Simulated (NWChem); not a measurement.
Species: AlH5S; SMILES of its parts S.[AlH3]

```xyz
7

Al     0.0273    -1.3916     0.0123
H      1.5402    -1.6246     0.4631
H     -1.1402    -1.4963     1.0951
H     -0.3453    -1.5739    -1.5308
S      0.1600     1.2099     0.0480
H      0.9222     1.4140    -1.0470
H     -0.9887     1.5047    -0.5964
```
Atoms are numbered in this order, from 1.

Geometry: optimised at B3LYP/6-31G* (spherical d).

 Unshifted, non-relativistic core excitations; the lowest 4 roots alone, so stronger bands may lie above.

Q: List the first S K-edge excitations from BHandHLYP/cc-pVTZ, restricted-window TDA (NWChem).

A: 
```tsv
state	energy (eV)	dipole oscillator strength	leading excitation (squared amplitude)
S1	2446.9	0.0056	1s of atom 5 or its equivalents → LUMO+1 (0.94)
S2	2447.9	0.0033	1s of atom 5 or its equivalents → LUMO (0.63)
S3	2450.1	0.0018	1s of atom 5 or its equivalents → LUMO+2 (0.49)
S4	2452.1	0.0003	1s of atom 5 or its equivalents → LUMO+3 (0.81)
```
